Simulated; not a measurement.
`BN(C)[SiH3]` → `B[N]C`• + `[SiH3]`• at 700 K and 1 bar (homolysis of the N–Si bond).

Computed with an electronic-structure code on PBE0-D4/def2-TZVP structures; ΔE is electronic, products minus reactants. CCSD(T)/CBS adds triple-zeta CCSD(T) − MP2 to the extrapolated MP2 energy (def2 sets, frozen cores). This one scheme is used for every species. Open shells (•) are unrestricted, without spin–orbit coupling.

| species | CCSD(T)/CBS energy (Eh) | H − E (kJ/mol) | S (J/(mol·K)) |
| --- | --- | --- | --- |
| `BN(C)[SiH3]` | -411.47782 | 317.6 | 440.1 |
| `B[N]C`• | -120.49823 | 211.4 | 364.8 |
| `[SiH3]`• | -290.80808 | 86.0 | 258.6 |

H − E and S are ideal-gas, rigid-rotor, harmonic terms from PBE0-D4/def2-TZVP, with the whole ground term of open shells counted as degenerate. 1 Eh = 2625.50 kJ/mol, R = 8.31446 J/(mol·K).

Problem. By hand: ΔE, ΔH, ΔS and ΔG.

Solution. ΔE = (-120.49823) + (-290.80808) − (-411.47782) = 0.17151 Eh = 450.3 kJ/mol. Δ(H − E) = 211.4 + 86.0 − 317.6 = -20.2, so ΔH = 430.1 kJ/mol. ΔS = 364.8 + 258.6 − 440.1 = 183.3 J/(mol·K). ΔG = 430.1 − 700 × (183.3)/1000 = 301.8 kJ/mol.

Problem. By hand: the equilibrium constant, and the temperature at which ΔG would vanish if ΔH and ΔS stayed fixed.

Solution. log₁₀ K = −ΔG/(RT ln 10) = -22.5. ΔG = 0 at ΔH/ΔS = 2346 K.

The number of gas molecules changes by +1, which sets the sign of ΔS. A doubt of 5 kJ/mol in ΔE shifts log₁₀ K by 0.4 here. These are equilibria of isolated gas molecules and say nothing of rates. Largest T1 diagnostic: 0.024 (customary marks: 0.02 for closed shells, 0.045 for open ones).

Wall-clock times of runs on species here (4 to 12 atoms): PBE0-D4/def2-TZVP relaxation (3 runs), 2 to 52 s each; PBE0-D4/def2-TZVP vibrational analysis (3 runs), 19 s to 3.8 min each. They ran on 2 threads of AMD EPYC 7R13 (where recorded). Some hosts were shared, so the times are rough. The program was a development build.
